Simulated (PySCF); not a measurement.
Run record: geometry optimisation, ZrF4(en), `[F][Zr]1([F])([F])([F])<-[NH2]CC[NH2]->1`.

Computed with PBE0-D3(BJ)/def2-SVP geometry optimisation, gas phase, def2 core potentials past Kr (PySCF 2.14.0). Start geometry: GFN2-xTB. A driver script takes a list of jobs; this job's settings line and coordinates (Å) are shown.

Input:
```
{"job": {"xc": "PBE0", "basis": "def2-SVP", "d3": "d3bj", "grid": 1, "maxiter": 30, "shake": 0.03, "kind": "geom"}, "charge": 0, "multiplicity": 1}
Zr    -1.165060    -1.300450     0.015800
F     -0.905400    -0.829350     1.819830
F     -0.884060    -0.898440    -1.847530
N      1.176690    -0.941470     0.017500
C      1.374420     0.404490    -0.398410
C      0.416480     1.397210     0.355030
N     -0.917290     1.072220    -0.028110
H      1.448910    -1.137860     0.957640
H      1.448530    -1.615510    -0.568370
H      2.415310     0.698130    -0.111000
H      1.189120     0.501440    -1.419660
H      0.533490     1.221170     1.461920
H      0.625430     2.452490     0.104320
H     -1.204410     1.412570    -0.951870
H     -1.640960     1.423600     0.628210
F     -3.079100    -0.817790    -0.015040
F     -0.860640    -3.043050     0.039990
```

Output:
```
step   0  E = -636.26402788  max force = 0.116151
step   1  E = -636.30296269  max force = 0.019916
step   2  E = -636.30581776  max force = 0.008947
step   3  E = -636.30648833  max force = 0.010847
step   4  E = -636.30732296  max force = 0.004376
step   5  E = -636.30742507  max force = 0.001071
step   6  E = -636.30747793  max force = 0.001089
step   7  E = -636.30752687  max force = 0.000718
step   8  E = -636.30754152  max force = 0.000557
step   9  E = -636.30755550  max force = 0.000362
optimisation converged
```

Energies in Eh; «max force» is the largest Cartesian gradient component in Eh/bohr.

Task: Give the first gradient maximum in eV/Å.

Result: With 1 Eh/bohr = 51.422 eV/Å, 5.973 eV/Å.

Task: How much energy does the optimisation release, in kcal/mol?

Result: E(step 0) − E(last step) = 0.043528 Eh, which is 27.3 kcal/mol.

Main results: final energy -636.30756 Eh after 9 steps; dipole 7.76 D.

Task: Give the final coordinates.

Result: 0.106 Å rms from the input after alignment:
```
atom  x, y, z in Å
Zr1   -1.2932   -1.3170    0.0108
F2    -0.8768   -0.9236    1.8840
F3    -0.9140   -0.8980   -1.8649
N4     1.1017   -0.9175    0.0119
C5     1.3977    0.4671   -0.3570
C6     0.4416    1.4111    0.3511
N7    -0.9401    1.0845   -0.0015
H8     1.3970   -1.1164    0.9685
H9     1.5798   -1.5732   -0.6052
H10    2.4378    0.7554   -0.1260
H11    1.2633    0.5540   -1.4460
H12    0.5420    1.2898    1.4406
H13    0.7071    2.4544    0.1071
H14   -1.1565    1.3733   -0.9563
H15   -1.5987    1.5501    0.6218
F16   -3.1917   -0.9867    0.0178
F17   -0.9255   -3.2079    0.0037
```

Time: 8.1 min; peak memory 0.81 GiB. Hardware: one thread, AMD EPYC 7R43 (x86_64), no GPU, on a shared host.
Labels such as C1 count atoms from 1, the log's own numbers from 0.
